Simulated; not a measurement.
Molecule: Ga$_{2}$, net charge 0, triplet state. SMILES: [Ga][Ga]
Geometry: optimised at B3LYP-D3(BJ)/def2-TZVP.

Atomisation energy built up term by term with the program (kcal/mol; valence terms freeze the core; atomic spin-orbit terms are left out). Basis-set limits of correlation are two-point, X^-3; Hartree-Fock from the larger set (for Q and 5 zeta extrapolated as (X+1)exp(-9√X)).

| term | basis | kcal/mol |
|---|---|---|
| Hartree-Fock | CBS(cc-pVQZ,cc-pV5Z) | 16.98 |
| CCSD correlation | CBS(cc-pVQZ,cc-pV5Z) | … |
| (T) | CBS(cc-pVQZ,cc-pV5Z) | 2.41 |
| CCSDT - CCSD(T) | cc-pVDZ | 0.47 |
| (Q) | cc-pVDZ | … |
| minus zero-point energy | B3LYP-D3(BJ)/def2-TZVP, harmonic | -0.22 |
| sum: D0 |  | … |

Problem. Fill in the missing entries.

Solution. 
- CCSD correlation, kcal/mol: 11.00
- (Q), kcal/mol: 0.11
- sum: D0, kcal/mol: 30.7
